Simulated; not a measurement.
Spin states of In(Me)3, started from a rough parent molecule geometry. Each multiplicity (1, 3) was relaxed separately from this start (or a copy with other small noise):

```xyz
13

In    -0.0156    -0.0001     0.0244
C     -1.5599    -1.6271    -0.2022
H     -1.1923    -2.2848    -0.9507
H     -2.4832    -1.2101    -0.5184
H     -1.6749    -2.0979     0.7182
C     -0.1735     1.8573    -1.2030
H      0.5986     1.8883    -2.0108
H     -0.0425     2.7414    -0.5964
H     -1.1657     1.9418    -1.7196
C      1.7011    -0.3011     1.4422
H      2.0778     0.7299     1.8031
H      2.4950    -0.8032     0.9541
H      1.4351    -0.8343     2.2591
```

Charge 0. Energies are electronic, without zero-point terms. Runs at multiplicity 5 are not shown (unconverged, doubtful or too high), so this orders the listed states alone. The multiplicity alone is fixed; the spatial state is the one that the search reached.

Q: Give the order of the spin states from PBE/def2-TZVP with def2 ECPs (unrestricted).

A: Singlet < triplet. The singlet lies lowest; the triplet follows 59.1 kcal/mol above it.

```json
[
 {"state": "singlet", "ΔE (kcal/mol)": "0.0", "<S²>": "0.00", "point group": "C1", "bonding": "same bonds, trigonal planar", "Hessian": "not proven a minimum (small imaginary modes left: 13i cm⁻¹)"},
 {"state": "triplet", "ΔE (kcal/mol)": "59.1", "<S²>": "2.01", "point group": "C1", "bonding": "same bonds, pyramidal, angles summing to 298°", "Hessian": "not proven a minimum (small imaginary modes left: 16i cm⁻¹)"}
]
```

- singlet: distances In1–C2 2.186 Å, In1–C6 2.186 Å, In1–C10 2.187 Å; angles at In1 120, 120, 120°.
- triplet: distances In1–C2 2.433 Å, In1–C6 2.384 Å, In1–C10 2.228 Å; angles at In1 78, 109, 112°.

Spin–orbit coupling is left out, which matters for heavy atoms.
